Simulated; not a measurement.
## One molecule, several partners

CH₃Cl (SMILES CCl) beside different partners, each pair relaxed from a docking trial to one local arrangement, named by its closest contact against the van der Waals radii; a more strongly bound one may exist. Pairs that react, share a proton or have a doubtful reference are left out. Counterpoise interaction energies from the frozen fragments; negative means bound. Gas-phase electronic energies, without zero-point energy, by CCSD(T) at an estimated basis limit (MP2 extrapolated from triple and quadruple zeta, plus CCSD(T) − MP2 in triple zeta); the program, def2-TZVPPD and QZVPPD, frozen cores, on PBE0-D4/def2-TZVP (TZVPD for anions) structures. Extrapolation: Hartree–Fock as exp(−7.88 √X), correlation as X^−2.97.

| partner | closest contact, atom of CH₃Cl first (Å) | interaction energy (kcal/mol) |
| --- | --- | --- |
| H₂S | Cl···H 2.72 | -2.37 |
| SiH₄ | Cl···Si 3.63 | -1.69 |
| NH₄⁺ | Cl···H 2.07 | ? |
| Br⁻ | C···Br 3.32 | -9.94 |
| CH₃F (SMILES CF) | H···F 2.38 | -2.46 |
| C₂H₂ (SMILES C#C) | Cl···H 2.79 | -2.25 |

(1) What is the interaction energy with NH₄⁺? (An estimate is asked for; the value comes from the calculation.)

(2) Which of these pairs would not bind at these structures without electron correlation? (A judgement: the text doesn't fix the answer.)

The T1 diagnostic stays at or below 0.013. The filled d shells of Br are correlated in sets not built for that, so values that involve them are less sure.

For scale, one of the runs: CCSD(T)/def2-TZVPPD, 267 basis functions, launched by `dft run in.yaml --threads 4 --pin off --events-out ev --progress --plain --max-ram 9574MiB`. The run took 94 s on 4 CPU threads of an AMD EPYC 9B14 (shared host), with 6.8 GiB of host memory at its peak.

## Answers

(1) The calculation gives: -13.59 kcal/mol. It counts from the two fragments frozen as in the pair.

(2) Computed: H₂S, SiH₄: the Hartree–Fock interaction is repulsive at this distance, so correlation does the binding there; at its own, longer distance Hartree–Fock may still bind a polar pair.
